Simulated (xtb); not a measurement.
xtb input (GFN-FF):

```bash
xtb mol.xyz --gfnff --opt tight --chrg 0 --uhf 0
```
mol.xyz:
```
12

C     -2.40572217     0.19589053    -0.10945038
C     -0.98179752     0.36282453     0.41768322
C      0.04623637    -0.30218221    -0.48837562
S      1.76781554    -0.20198827     0.11709108
H     -2.67828148    -0.85968184    -0.18057449
H     -3.12744383     0.68218435     0.54880034
H     -2.51422136     0.63418117    -1.10428319
H     -0.74342541     1.42639086     0.50893567
H     -0.89720017    -0.05886426     1.42168843
H     -0.00028286     0.10515515    -1.49922205
H     -0.14885085    -1.37378329    -0.56566815
H      1.87235736     1.13703297     0.07772288
```

Output:

```
           -------------------------------------------------
          |                Calculation Setup                |
           -------------------------------------------------

          ==================== Thresholds ====================
          CN  :   150.00000
          rep :   500.00000
          disp:  2500.00000
          HB1 :   250.00000
          HB2 :   450.00000

          Pauling EN used:
          Z : 1  EN :  2.20
          Z : 6  EN :  2.55
          Z :16  EN :  2.58
          electric field strengths (au): 0.000

           -------------------------------------------------
          |           Force Field Initialization            |
           -------------------------------------------------

          distances ...
          ----------------------------------------
          generating topology and atomic info file ...
          pair mat ...
          computing topology distances matrix with Floyd-Warshall algo ...
          making topology EEQ charges ...
          #fragments for EEQ constrain: 1
          ----------------------------------------
          generating topology and atomic info file ...
          pair mat ...
          computing topology distances matrix with Floyd-Warshall algo ...
          making topology EEQ charges ...
          #fragments for EEQ constrain: 1
          rings ...
          # BATM   66
          # H in HB   1

  atom   neighbors  erfCN metchar sp-hybrid imet pi  qest     coordinates
    1  C       4    3.49   0.00         3    0    0  -0.057   -4.546156    0.370179   -0.206831
    2  C       4    3.50   0.00         3    0    0  -0.037   -1.855328    0.685639    0.789307
    3  C       4    3.48   0.00         3    0    0  -0.017    0.087374   -0.571042   -0.922896
    4  S       2    1.93   0.00         3    0    0  -0.152    3.340687   -0.381703    0.221270
    5  H       1    0.97   0.00         0    0    0   0.029   -5.061218   -1.624563   -0.341236
    6  H       1    0.97   0.00         0    0    0   0.029   -5.910012    1.289142    1.037082
    7  H       1    0.97   0.00         0    0    0   0.029   -4.751190    1.198429   -2.086793
    8  H       1    0.97   0.00         0    0    0   0.028   -1.404870    2.695488    0.961749
    9  H       1    0.97   0.00         0    0    0   0.028   -1.695463   -0.111237    2.686602
   10  H       1    0.97   0.00         0    0    0   0.030   -0.000535    0.198714   -2.833119
   11  H       1    0.97   0.00         0    0    0   0.030   -0.281287   -2.596074   -1.068958
   12  H       1    0.98   0.00         0    0    0   0.060    3.538243    2.148681    0.146875

          #atoms :   12
          #bonds :   11
          #angl  :   19
          #tors  :   22
          #nmol  :   1
          #optfrag :   1
           -------------------------------------------------
          |                   G F N - F F                   |
[...]
H           -0.69835336835867        1.42453000767923        0.50464550264418
H           -0.86450811027331       -0.04636111542878        1.42310858708689
H            0.02628499936763        0.08628313510652       -1.50647670484596
H           -0.16511180363943       -1.38583327798574       -0.59018103224938
H            1.65891543357928        1.13923847135816        0.11645065316500

 Bond Distances (Angstroems)
 ---------------------------
C1-C2=1.5214         C1-H5=1.0916         C1-H6=1.0923         C1-H7=1.0916         C2-C1=1.5214         C2-C3=1.5243
C2-H8=1.0983         C2-H9=1.0985         C3-C2=1.5243         C3-S4=1.7775         C3-H10=1.0945        C3-H11=1.0940
S4-C3=1.7775         S4-H12=1.3454        H5-C1=1.0916         H6-C1=1.0923         H7-C1=1.0916         H8-C2=1.0983
H9-C2=1.0985         H10-C3=1.0945        H11-C3=1.0940        H12-S4=1.3454
 C  H  Rav=1.0944 sigma=0.0027  Rmin=1.0916  Rmax=1.0985     7
 C  C  Rav=1.5229 sigma=0.0015  Rmin=1.5214  Rmax=1.5243     2
 S  H  Rav=1.3454 sigma=0.0000  Rmin=1.3454  Rmax=1.3454     1
 S  C  Rav=1.7775 sigma=0.0000  Rmin=1.7775  Rmax=1.7775     1

 selected bond angles (degree)
 --------------------
H5-C1-C2=111.19                H6-C1-C2=112.08                H6-C1-H5=107.50                H7-C1-C2=111.18
H7-C1-H5=107.13                H7-C1-H6=107.52                C3-C2-C1=112.80                H8-C2-C1=110.17
H8-C2-C3=109.34                H9-C2-C1=110.27                H9-C2-C3=109.02                H9-C2-H8=104.93
S4-C3-C2=113.87                H10-C3-C2=110.55               H10-C3-S4=108.92               H11-C3-C2=110.03
H11-C3-S4=107.39               H11-C3-H10=105.72              H12-S4-C3= 90.66

 selected dihedral angles (degree)
 ---------------------------------
C3-C2-C1-H5= 59.48            C3-C2-C1-H6=179.83            C3-C2-C1-H7=300.20            H8-C2-C1-H5=181.97
H8-C2-C1-H6=302.32            H8-C2-C1-H7= 62.69            H9-C2-C1-H5=297.33            H9-C2-C1-H6= 57.68
H9-C2-C1-H7=178.05            S4-C3-C2-C1=181.82            S4-C3-C2-H8= 58.87            S4-C3-C2-H9=304.67
H10-C3-C2-C1= 58.82           H10-C3-C2-H8=295.87           H10-C3-C2-H9=181.67           H11-C3-C2-C1=302.43
H11-C3-C2-H8=179.48           H11-C3-C2-H9= 65.28           H12-S4-C3-C2=303.15           H12-S4-C3-H10= 67.03
H12-S4-C3-H11=181.07
           -------------------------------------------------
          |                Final Singlepoint                |
           -------------------------------------------------
         :::::::::::::::::::::::::::::::::::::::::::::::::::::
         ::                     SUMMARY                     ::
         :::::::::::::::::::::::::::::::::::::::::::::::::::::
         :: total energy              -1.590587887574 Eh    ::
         :: gradient norm              0.000101890908 Eh/a0 ::
         ::.................................................::
         :: bond energy               -1.664502855139 Eh    ::
         :: angle energy               0.001844673057 Eh    ::
         :: torsion energy             0.000053677988 Eh    ::
         :: repulsion energy           0.085266921696 Eh    ::
         :: electrostat energy        -0.007996067153 Eh    ::
         :: dispersion energy         -0.005430428225 Eh    ::
         :: HB energy                  0.000000000000 Eh    ::
         :: XB energy                  0.000000000000 Eh    ::
         :: bonded atm energy          0.000176190202 Eh    ::
         :: external energy            0.000000000000 Eh    ::
         :: add. restraining           0.000000000000 Eh    ::
         :: total charge               0.000000000000 e     ::
         :::::::::::::::::::::::::::::::::::::::::::::::::::::

           -------------------------------------------------
          |                Property Printout                |
           -------------------------------------------------

molecular dipole:
                 x           y           z       tot (Debye)
 q only:       -0.589       0.203      -0.076       1.596
           -------------------------------------------------
          |                Geometry Summary                 |
           -------------------------------------------------

      molecular mass/u    :       76.1605211
   center of mass at/Å    :        0.1102250      -0.0245325       0.0033263
Note: The following floating-point exceptions are signalling: IEEE_UNDERFLOW_FLAG IEEE_DENORMAL
normal termination of xtb
  moments of inertia/u·Å² :        0.2086891E+02   0.2107916E+03   0.2201079E+03
rotational constants/cm⁻¹ :        0.8077868E+00   0.7997299E-01   0.7658803E-01

 * 11 selected distances

     #   Z          #   Z                                           value/Å
     1   6 C        2   6 C                                       1.5213698
     2   6 C        3   6 C                                       1.5243427
     3   6 C        4  16 S                                       1.7775028 (max)
     1   6 C        5   1 H                                       1.0915758 (min)
     1   6 C        6   1 H                                       1.0923372
     1   6 C        7   1 H                                       1.0915898
     2   6 C        8   1 H                                       1.0983480
     2   6 C        9   1 H                                       1.0984675
     3   6 C       10   1 H                                       1.0944886
     3   6 C       11   1 H                                       1.0939869
     4  16 S       12   1 H                                       1.3453825

 * 4 distinct bonds (by element types)

   Z      Z             #   av. dist./Å        max./Å        min./Å
   1 H    6 C           7     1.0943991     1.0984675     1.0915758
   6 C    6 C           2     1.5228562     1.5243427     1.5213698
   1 H   16 S           1     1.3453825     1.3453825     1.3453825
   6 C   16 S           1     1.7775028     1.7775028     1.7775028

optimized geometry written to: xtbopt.xyz

           -------------------------------------------------
          | TOTAL ENERGY               -1.590587887574 Eh   |
          | GRADIENT NORM               0.000101890908 Eh/α |
           -------------------------------------------------
########################################################################
[WARNING] Runtime exception occurred
-1- gfnff_setup: Could not read topology file.
########################################################################

------------------------------------------------------------------------
------------------------------------------------------------------------
 total:
 SCF:
 ANC optimizer:
```
